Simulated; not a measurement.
Two structures of C$_{4}$H$_{11}$AlO, singlet, reached by relaxing down either side of one saddle point (PBE0-D4/def2-TZVP). Energies are electronic, without zero-point energy. Basis: def2-TZVPP and def2-QZVPP; cores frozen in the correlated methods. Extrapolation: Hartree–Fock as exp(−7.88 √X), correlation as X^−2.97. First:

```
17
angstrom
Al 0.5795 0.4934 0.9894
C 0.4985 -0.4522 -0.7398
C -0.4588 -1.6426 -0.6959
C 0.0921 0.5188 -1.8529
H -0.8974 0.9526 -1.6696
C -0.9856 0.7780 2.1121
O 2.0452 1.1488 1.5641
H 1.5042 -0.8268 -0.9727
H -0.1495 -2.4013 0.0293
H -0.5283 -2.1370 -1.6731
H -1.4735 -1.3324 -0.4246
H 0.7963 1.3491 -1.9637
H 0.0352 0.0107 -2.8239
H -1.3306 -0.1638 2.5522
H -0.7754 1.4693 2.9314
H -1.8272 1.1776 1.5374
H 2.8756 1.0579 1.1004
```

Second:

Al1  (0.283, 1.432, 0.446)
C2  (0.415, -0.854, -0.936)
C3  (-0.750, -1.762, -0.773)
C4  (0.457, 0.211, -1.745)
H5  (-0.426, 2.545, -0.442)
C6  (-0.731, 0.488, 1.836)
O7  (1.986, 1.606, 0.620)
H8  (1.315, -1.108, -0.379)
H9  (-1.014, -1.881, 0.280)
H10  (-0.497, -2.757, -1.152)
H11  (-1.624, -1.399, -1.317)
H12  (1.369, 0.785, -1.870)
H13  (-0.400, 0.500, -2.344)
H14  (-0.238, -0.415, 2.210)
H15  (-0.864, 1.155, 2.695)
H16  (-1.735, 0.209, 1.500)
H17  (2.455, 1.244, 1.369)
(Å)

(1) Which bonds change from the first to the second?

(2) Give the saddle point's structure and its height above each. (To be estimated.)

T1 diagnostic: at most 0.014.

Answers

(1) C₄H₁₁AlO ([CH3][CH]([CH3])[Al]([CH3])[OH]) → CH₅AlO ([CH3][AlH][OH]) + C₃H₆ (C=CC); bonds formed: Al1–H5; bonds broken: Al1–C2, C4–H5.

(2) Computed: 1.704 eV above the first and 0.935 eV above the second (CCSD(T) at an estimated basis limit (MP2 extrapolated from triple and quadruple zeta, plus CCSD(T) − MP2 in triple zeta)).
```
atom    x (Å)    y (Å)    z (Å)
 Al1   0.4575   0.9254   0.5162
  C2   0.5137  -0.6858  -0.8772
  C3  -0.5374  -1.7425  -0.6636
  C4   0.2643   0.4502  -1.6600
  H5  -0.0968   1.8288  -0.7817
  C6  -0.9691   0.5967   1.8109
  O7   2.0418   1.4834   0.8644
  H8   1.5552  -0.9896  -0.8003
  H9  -0.4139  -2.2601   0.2904
 H10  -0.5097  -2.5027  -1.4526
 H11  -1.5409  -1.3093  -0.6650
 H12   1.0842   0.9704  -2.1425
 H13  -0.6982   0.5823  -2.1437
 H14  -0.8271  -0.3505   2.3381
 H15  -0.9989   1.3932   2.5595
 H16  -1.9470   0.5633   1.3235
 H17   2.6224   1.0469   1.4836
```

Such eliminations are a main way in which metal alkyl precursors decompose in metal-organic vapour deposition.

Labels in which every atom is bracketed show which atoms are joined, not bond orders.

For scale, one of the runs: CCSD(T)/def2-TZVPP, 351 basis functions, launched by `dft run in.yaml --threads 2 --pin off --events-out ev --progress --plain --max-ram 32768MiB --backend cuda --devices 0, --max-vram 18GiB`. Time: 25 s of wall clock on 2 CPU threads of an AMD EPYC 7R13 and a share of one NVIDIA H100; the host was shared. Peak host memory: 0.85 GiB.
